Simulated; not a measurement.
Program: an electronic-structure code. Geometries: PBE0-D4/def2-TZVP. ΔE: electronic, gas phase. CBS: MP2 limit from def2 TZ/QZ plus the TZ coupled-cluster correction, frozen cores. This one scheme is used for every species. DFT in def2-TZVPP. B3LYP here is the variant with VWN-RPA as its local correlation; programs differ in this. For Ge outer-core shells are correlated without core-valence functions, which leaves a few kJ/mol of doubt a bond. Scalar relativity is left out up to krypton.

Reaction (hydrogenolysis of a Ge–C bond): `[CH3][Ge]([CH3])([CH3])[C]#N` + H₂ → `[CH3][GeH]([CH3])[CH3]` + `C#N`

```csv
level,ΔE (kJ/mol),difference from CCSD(T)/CBS
PBE-D4,26.3,-0.6
revPBE-D4,29.4,2.5
CAM-B3LYP-D4,23.2,-3.7
ωB97M-V,26.7,-0.2
B2PLYP,24.0,-2.9
PBE,21.0,-5.9
r2SCAN,26.6,-0.3
B3LYP,17.5,-9.4
r2SCAN0,24.3,-2.6
RPA@PBE/def2-TZVPP,28.1,1.2
MP2/def2-SVP,22.0,-4.9
CCSD(T)/def2-SVP,15.1,-11.8
MP2/def2-TZVPP,36.2,9.3
SCS-MP2/def2-TZVPP,31.4,4.5
MP2/CBS(def2),34.2,7.3
CCSD/CBS(def2),22.6,-4.3
CCSD(T)/CBS,26.9,0
```

**Question.** What do rigid-rotor, harmonic-oscillator terms from PBE0-D4/def2-TZVP frequencies (298.15 K, 1 bar) make of the CCSD(T)/CBS value? (An estimate is asked.)

**Answer.** Computed: ΔZPE = +14.5 kJ/mol, ΔH = +36.3 kJ/mol, ΔS = 24 J/(mol·K), ΔG = +29.2 kJ/mol.

Largest T1 diagnostic among the species: 0.014.

The D4 term adds +8.3 kJ/mol with B3LYP and +4.9 kJ/mol with PBE0; it sums over pairs of atoms, weighted by their polarisabilities, and B3LYP, whose exchange is more repulsive, gets the larger term. At CCSD(T), def2-SVP lies −11.8 kJ/mol from the extrapolated value and def2-TZVPP +2.0 kJ/mol. Leaving LDA and LC-ωPBE aside and taking each functional with its dispersion term where it has one, the values, not all of them listed here, spread over 10.2 kJ/mol, from B97M-V to revPBE-D4.

CCSD(T)/CBS has its own doubt, a few kJ/mol and more with outer-core shells, so smaller differences from it don't rank the levels.

Wall times of runs on species here (2 to 15 atoms): revPBE-D4/def2-TZVPP single point (4 runs), 0.1 to 7 s each on 2 to 4 threads; B3LYP-D4/def2-TZVPP single point (4 runs), 0.1 to 20 s each on 2 to 4 threads; LC-wPBE/def2-TZVPP single point (2 runs), 2.3 to 8.5 s each on 2 to 4 threads; PBE0-D4/def2-TZVP vibrational analysis (4 runs), 0.15 s to 6 min each on 2 to 4 threads, plus one NVIDIA H100 GPU for one of the runs. The processor was Intel Xeon Platinum 8488C (where recorded). Some hosts and some GPUs were shared with other jobs. The program was a development build.
